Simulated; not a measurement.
`[OH][Hf]([OH])([F])[F]` + `C=C[SiH](Cl)S[SiH2]Cl` → `[OH][Hf]([OH])([F])[Cl]` + `C=C[SiH](F)S[SiH2]Cl`  (redistribution)

Computed with an electronic-structure code on PBE0-D4/def2-TZVP structures; ΔE is electronic, products minus reactants. CCSD(T)/CBS is the MP2 limit (def2-TZVPP, def2-QZVPP) plus CCSD(T) − MP2 in def2-TZVPP, frozen cores. Functionals use def2-TZVPP. Elements past krypton have def2 core potentials. For Hf outer-core shells are correlated without core-valence functions, which leaves a few kJ/mol of doubt a bond. Each species was taken in one conformer, which may not be the lowest.

`[OH][Hf]([OH])([F])[F]`:

```xyz
7

O    -1.319   -0.600    0.878
Hf   -0.054   -0.084   -0.459
O     1.458    0.813    0.289
F     0.543   -1.647   -1.390
F    -0.912    1.079   -1.716
H    -1.870   -0.803    1.625
H     2.154    1.242    0.774
```

`C=C[SiH](Cl)S[SiH2]Cl`:

```xyz
13

C    -0.445    1.940    0.647
C    -0.455    1.223   -0.473
Si   -1.349   -0.379   -0.677
Cl   -2.340   -0.820    1.069
S    -0.010   -1.953   -1.217
Si    1.544   -1.581    0.185
Cl    2.918   -0.227   -0.522
H     0.109    2.870    0.724
H    -0.988    1.622    1.531
H     0.116    1.576   -1.330
H    -2.350   -0.357   -1.765
H     0.998   -1.049    1.451
H     2.251   -2.864    0.378
```

`[OH][Hf]([OH])([F])[Cl]`:

```xyz
7

O    -0.490   -0.751   -1.439
Hf    0.221    0.377   -0.080
O     0.053   -0.416    1.642
F     2.074    0.659   -0.438
Cl   -0.908    2.456   -0.108
H    -0.869   -1.406   -2.015
H    -0.082   -0.918    2.439
```

`C=C[SiH](F)S[SiH2]Cl`:

Cartesian coordinates in Å:
```
C -1.863 -0.876 -0.313
C -1.276 -0.022 0.521
Si -0.419 1.497 -0.070
F -0.559 1.537 -1.663
S 1.640 1.531 0.484
Si 2.159 -0.482 0.040
Cl 1.775 -1.745 1.613
H -1.870 -0.711 -1.386
H -2.357 -1.777 0.041
H -1.284 -0.234 1.588
H -0.975 2.759 0.465
H 1.409 -0.983 -1.130
H 3.619 -0.495 -0.190
```

```json
{"level": "PBE0-D4", "ΔE (kJ/mol)": "-20.6"}
{"level": "ωB97M-V", "ΔE (kJ/mol)": "-23.8"}
{"level": "PBE0", "ΔE (kJ/mol)": "-24.0"}
{"level": "CCSD(T)/def2-TZVPP", "ΔE (kJ/mol)": "-29.0"}
```

(1) What does CCSD(T)/CBS give? (Estimate.)

Largest T1 diagnostic among the species: 0.016.

Answers

(1) The program gave: -26.8 kJ/mol. The listed levels differ from it by 6.2, 3.0, 2.8, -2.2 kJ/mol.

From PBE to PBE0 (25 % exact exchange), in def2-TZVPP and without D4, ΔE moves by −5.8 kJ/mol. The D4 term adds +6.3 kJ/mol with B3LYP and +3.4 kJ/mol with PBE0; it sums over pairs of atoms, weighted by their polarisabilities, and B3LYP, whose exchange is more repulsive, gets the larger term. In def2-TZVPP, CCSD(T) changes the Hartree–Fock value by +16.6 kJ/mol (the triples alone add +2.3 kJ/mol) and MP2 changes it by +20.1 kJ/mol.

B3LYP here is the variant with VWN-RPA as its local correlation; programs differ in this.

CCSD(T)/CBS has its own doubt, a few kJ/mol and more with outer-core shells, so smaller differences from it don't rank the levels.

Wall times of runs on species here (7 to 13 atoms): PBE0-D4/def2-TZVPP single point (4 runs), 2 to 5.5 s each on 2 to 4 threads, plus one NVIDIA H100 GPU for 2 of the runs; B97M-V/def2-TZVPP single point (2 runs), 6 to 8 s each on 4 threads; wB97M-V/def2-TZVPP single point (4 runs), 3.7 to 9 s each on 2 to 4 threads, plus one NVIDIA H100 GPU for 2 of the runs; PBE0-D4/def2-TZVP relaxation (4 runs), 11 to 56 s each on 2 to 4 threads, plus one NVIDIA H100 GPU for 2 of the runs; CCSD(T)/def2-TZVPP single point (4 runs), 13 s to 2.5 min each on 2 to 4 threads, plus one NVIDIA H100 GPU for 2 of the runs; PBE0-D4/def2-TZVP vibrational analysis (2 runs), 72 to 91 s each on 4 threads. They ran on AMD EPYC 7R13 or Arm Neoverse V1 (where recorded). Some hosts and some GPUs were shared, so the times are rough. The program was a development build.
